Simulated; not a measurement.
## Abstraction of H: InH(CH3)Cl + C2H7O2Si → In(CH3)Cl + C2H8O2Si

Species: InH(CH3)Cl, singlet; C2H7O2Si `CO[SiH]OC`, doublet; In(CH3)Cl, doublet; C2H8O2Si `CO[SiH2]OC`, singlet. A radical takes H: the energy is the difference in strength between the In–H bond broken and the Si–H bond made.

Shapes, held fixed at every level: PBE0-D4/def2-TZVP. Flexible molecules stand in one conformer, not always the lowest. Programs: an electronic-structure code. Electronic energies: no zero-point or thermal term.

```tsv
level	kind	ΔE (kJ/mol)	less CCSD(T)/def2-TZVPP
MP2/def2-TZVPP	perturbation theory	-122.3	+1.2
HF/def2-TZVPP	Hartree–Fock	-124.4	-0.9
PBE-D4/def2-TZVPP	GGA	-117.8	+5.7
r2SCAN-D4/def2-TZVPP	meta-GGA	-118.0	+5.5
B3LYP-D4/def2-TZVPP	global hybrid	-130.8	-7.3
PBE0-D4/def2-TZVPP	global hybrid	-118.1	+5.4
CCSD/def2-TZVPP	coupled cluster or CI	-124.5	-1.0
CCSD(T)/def2-TZVPP	coupled cluster or CI	-123.5	0.0
```

The highest level, CCSD(T)/def2-TZVPP, gives ΔE = -123.5 kJ/mol; the levels span -130.8 to -117.8. The column of differences is taken from that level and isn't an error. No measured value is set beside it here. Open shells run unrestricted. For atoms past krypton def2 sets carry core potentials with scalar relativity. Outer-core shells of In are correlated in most correlated rows, in sets that cover them unevenly.

Time and hardware: 23 timed runs behind this (inputs of 6 to 13 atoms) needed 2.7 s to 3.4 min of wall time each (median 6.5 s), on 2 to 4 threads of AMD EPYC 7R13 or Intel Xeon Platinum 8259CL (where recorded), plus one NVIDIA H100 GPU for one of the runs. Some hosts and some GPUs were shared, and the program was a development build.
